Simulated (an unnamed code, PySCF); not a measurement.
H2Te, charge +1, doublet, geometry from GFN2-xTB (a state made from the parent by changing its charge; the spin is typed, not shown lowest) (core potentials on Te), with bond 3-1 at 1.8 times its length. Base run: CASSCF(3,4)/def2-SVP run with PySCF.

The PySCF input:
```python
from pyscf import gto, scf, mcscf
import numpy

mol = gto.Mole()
mol.atom = '''
    Te    0.000325    0.042161    0.003208
    H    -1.194524   -1.085817   -0.099627
    H     2.119481   -2.025537   -0.123545
'''
mol.basis = 'def2-svp'
mol.ecp = {'Te': 'def2-svp'}
mol.charge = 1
mol.spin = 1
mol.verbose = 4
mol.build()

mf = scf.ROHF(mol)
mf.kernel()
mc = mcscf.CASSCF(mf, 4, 3)
mc.fix_spin_(ss=0.75)
mc.kernel()
occ = numpy.linalg.eigvalsh(mc.fcisolver.make_rdm1(mc.ci, mc.ncas, mc.nelecas))[::-1]
ss = mc.fcisolver.spin_square(mc.ci, mc.ncas, mc.nelecas)[0]
print('natural occupations', occ.round(4), ' <S^2>', round(ss, 4))
```

Programs used: unnamed code, PySCF; a row that names a program was run with it.

Variants of this job, named by their change:

```
change                                                ΔE vs base (kcal/mol)            natural occupations  <S^2> of the state        outcome
----------------------------------------------------  ---------------------  -----------------------------  ------------------  -------------
base                                                                  0.000            1.47 1.00 0.53 0.00                0.75      converged
fix_spin_ = off                                                       0.000            1.47 1.00 0.53 0.00                0.75      converged
active space = 7 electrons, 5 orbitals                                0.136       2.00 2.00 1.47 1.00 0.53                0.75      converged
state_average = 2 states                                              0.230                              -                   -      converged
active space = 7 electrons, 7 orbitals                                    -                              -                   -  not converged
active space = 7 electrons, 6 orbitals                               -13.58  2.00 1.96 1.46 1.00 0.54 0.04                0.75      converged
code = unnamed                                                         0.000                              -                   -      converged
active space = 7 electrons, 8 orbitals                                    -                              -                   -  not converged
orbitals = fixed (CASCI); correction = SC-NEVPT2                      -63.9            1.54 1.00 0.46 0.00                0.75      converged
active space = 5 electrons, 7 orbitals                                    ?                              ?                0.75      converged
code = unnamed; correction = SC-NEVPT2, all electrons                      ?                              -                   -      converged
```

### Question
Some entries are withheld; supply them.

### Answer

- active space = 5 electrons, 7 orbitals, ΔE vs base (kcal/mol): -16.78
- active space = 5 electrons, 7 orbitals, natural occupations: 1.96 1.47 1.00 0.53 0.04 0.00 0.00
- code = unnamed; correction = SC-NEVPT2, all electrons, ΔE vs base (kcal/mol): -64.8

Active orbitals are taken around the Fermi level unless the row says otherwise; CASSCF can end in different local minima, and two programs can end on different orbitals. State-averaged rows give the lowest state.

Open shells are given as the SCF converged; they aren't shown to be the lowest states, and a large step between rows can be another state.
